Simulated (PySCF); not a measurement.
ClO, doublet, at a GFN2-xTB geometry; PySCF with CCSD/6-31G**.

This input is right and runs as meant.

PySCF was given this input:
```python
from pyscf import gto, scf, cc

mol = gto.Mole()
mol.atom = '''
    Cl   -0.00000000   -0.00000000   -0.49281646
    O     0.00000000    0.00000000    1.04723499
'''
mol.basis = '6-31g**'
mol.spin = 1
mol.verbose = 4
mol.build()

mf = scf.UHF(mol)
mf.kernel()

mycc = cc.CCSD(mf)
mycc.kernel()
print('E(CCSD) = %.10f' % mycc.e_tot)
mf.analyze()
```

It converges to -534.53156 Eh.

Edit:
```diff
-mf = scf.UHF(mol)
+mf = scf.RHF(mol)
 mf.kernel()
```

Q: Predict the outcome of the edited job.

A: A restricted method was typed for an open shell. The run ends without an error, but with the result of another method (restricted open-shell): -534.53142 Eh against -534.53156 Eh for the correct input (0.084 kcal/mol). Signs: <S^2> 0.75 in place of 0.76.

Edit:
```diff
 mf = scf.UHF(mol)
+mf.max_cycles = 200
+mf.conv_tol = 1e-2
 mf.kernel()
```

Q: What happens when this is run?

A: mf.max_cycles is no attribute (max_cycle is), and conv_tol is loose. The run ends without an error, but with the wrong result: -534.53109 Eh against -534.53156 Eh for the correct input (0.293 kcal/mol).

Edit:
```diff
 mol.basis = '6-31g**'
-mol.spin = 1
 mol.build()
```

Q: What happens when this is run?

A: spin was left out for an open shell. The program stops before any SCF cycle: `RuntimeError: Electron number 25 and spin 0 are not consistent`.

Edit:
```diff
-    O     0.00000000    0.00000000    1.04723499
+0     0.00000000    0.00000000    1.04723499
 '''
```

Q: Predict the outcome of the edited job.

A: The element symbol of atom 2 was typed as 0. The program stops before any SCF cycle: `pyscf.lib.exceptions.BasisNotFoundError: Basis set not found for X in 6-31g**`.
